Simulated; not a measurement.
Candidate structures and what became of them. GeCl3(OH). Multiplicity 1 throughout.

Level of theory: PBE0/def2-TZVP, restricted.

```json
[
 {"": "A", "start": "square planar, trans Cl/Cl, Cl/O", "first stationary point": "first-order saddle (Cs; tetrahedral; against the end: another conformation, Cl–Ge–O–H torsions 0/120° against 60/180°)", "final structure": "same bonds, tetrahedral", "point group": "Cs", "ΔE (kcal/mol)": "0.0"},
 {"": "B", "start": "tetrahedral", "first stationary point": "minimum", "final structure": "same bonds, tetrahedral", "point group": "Cs", "ΔE (kcal/mol)": "0.0"},
 {"": "C", "start": "square planar, trans Cl/Cl, Cl/O", "first stationary point": "first-order saddle (Cs; tetrahedral; against the end: another conformation, Cl–Ge–O–H torsions 0/120° against 60/180°)", "final structure": "same bonds, tetrahedral", "point group": "Cs", "ΔE (kcal/mol)": "0.0"},
 {"": "D", "start": "square pyramidal with the centre at the apex", "first stationary point": "first-order saddle (Cs; tetrahedral; against the end: another conformation, Cl–Ge–O–H torsions 0/120° against 60/180°)", "final structure": "same bonds, tetrahedral", "point group": "Cs", "ΔE (kcal/mol)": "0.0"},
 {"": "E", "start": "square pyramidal with the centre at the apex", "first stationary point": "first-order saddle (Cs; tetrahedral; against the end: another conformation, Cl–Ge–O–H torsions 0/120° against 59/61/179°)", "final structure": "same bonds, tetrahedral", "point group": "Cs", "ΔE (kcal/mol)": "0.0"}
]
```

A symmetric start tends to keep its symmetry and may stop on a saddle point; such points were followed down their imaginary modes. ΔE is the electronic energy of the final structure above the lowest one found. Bonds are judged by distance (1.2 times the sum of covalent radii, 1.32 for bridging hydrogen, 1.5 where pieces are held stiffly; atoms across a flat four-ring of two O, N, S or halogen bridges, and doubly bridged s-block atoms, are not joined). An optimiser finds the nearest stationary point, so a lower structure may exist.
